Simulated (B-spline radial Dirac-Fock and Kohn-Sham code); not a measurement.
## Elastic scattering of 178 eV positrons by the free flerovium atom

The computed values come from a radial atomic solver: relativistic (Dirac) partial waves in the static field of the Dirac-Fock atom, without polarisation or absorption potentials. Below a few hundred eV the neglected polarisation potential matters, most of all at small angles.

| θ (°) | dσ/dΩ (a₀²/sr) |
| --- | --- |
| 0 | 113 |
| 1 | 112 |
| 2 | 108 |
| 3 | 103 |
| 5 | 87.9 |
| 7 | 70.5 |
| 10 | 46.7 |
| 15 | 21.4 |
| 20 | 10.1 |
| 25 | 5.33 |
| 30 | 3.23 |
| 40 | 1.64 |
| 50 | 1.02 |
| 60 | 0.683 |
| 70 | 0.490 |
| 80 | 0.372 |
| 90 | 0.295 |
| 100 | 0.242 |
| 110 | 0.206 |
| 120 | 0.179 |
| 130 | 0.160 |
| 140 | 0.146 |
| 150 | 0.137 |
| 160 | 0.130 |
| 170 | 0.126 |
| 180 | 0.125 |

The total elastic cross section is 21.5 a₀², the first transport cross section 4.02 a₀² and the second, weighted with (3/2) sin²θ, 6.73 a₀². The mean deflection is ⟨1 − cos θ⟩ = 0.187, and 5.5 % of the collisions scatter beyond 90°.
